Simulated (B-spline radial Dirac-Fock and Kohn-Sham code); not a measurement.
**Lr: M4-N45N45 lines in intermediate coupling**

System: the free lawrencium atom, 1s2 2s2 2p6 3s2 3p6 3d10 4s2 4p6 4d10 4f14 5s2 5p6 5d10 5f14 6s2 6p6 7s2 7p1.

These are calculated numbers from a radial B-spline solver; the model is ΔSCF Dirac-Fock with Breit, self-energy and vacuum polarisation, finite nucleus, configuration average. The two-hole levels come from diagonalising the Coulomb interaction among the jj configurations; intensities are independent-particle Coulomb rates. Kinetic energies are from the vacuum level. No correlation. Open outer shells are spectators and are not coupled to the holes.

```tsv
kinetic energy (eV)	J	leading jj holes (weight)	leading LS term (weight)
2730.1	0	N4N4 (1.00)	³P0 (0.54)
2744.0	2	N4N4 (1.00)	³F2 (0.63)
2816.3	4	N4N5 (1.00)	¹G4 (0.84)
2817.2	1	N4N5 (1.00)	³P1 (1.00)
2819.5	2	N4N5 (1.00)	³P2 (0.51)
2825.1	3	N4N5 (1.00)	³F3 (1.00)
2885.0	0	N5N5 (1.00)	¹S0 (0.54)
2896.8	2	N5N5 (1.00)	¹D2 (0.48)
2901.7	4	N5N5 (1.00)	³F4 (0.84)
```

The intensity is shared as follows: 2816.3 eV 28.6 %, 2744.0 eV 25.8 %, 2825.1 eV 14.3 %, 2819.5 eV 13.3 %, 2817.2 eV 8.9 %, 2730.1 eV 8.5 %, 2896.8 eV 0.4 %, 2901.7 eV 0.2 %, 2885.0 eV 0.1 %.

The strongest line, by its leading LS label ¹G4, lies at 2816.3 eV. The mean weight of the leading component is 1.00 in jj and 0.71 in LS coupling, so jj labels describe these levels better.
